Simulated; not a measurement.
Input:

Input:
```yaml
crystal:
  periodic: [false, false, false]
  atoms:
    - {symbol: Br, position_ang: [-0.00000000, -0.00000000, -1.72518901]}
    - {symbol: H, position_ang: [0.00000000, 0.00000000, 0.00000000]}
    - {symbol: Br, position_ang: [0.00000000, 0.00000000, 1.72518901]}
basis:
  gaussian:
    orbitals: def2-TZVPD
hamiltonian:
  xc: {name: wB97M-V}
magnetization: {spin_polarized: true, initial_magnetization: 1}
```

Problem. What final total energy does it print?

Solution. -5148.56211 Eh (wB97M-V/def2-TZVPD). The basis has 123 functions.

This state (charge 0, doublet) is run at the relaxed geometry of the species with charge -1 and multiplicity 1.
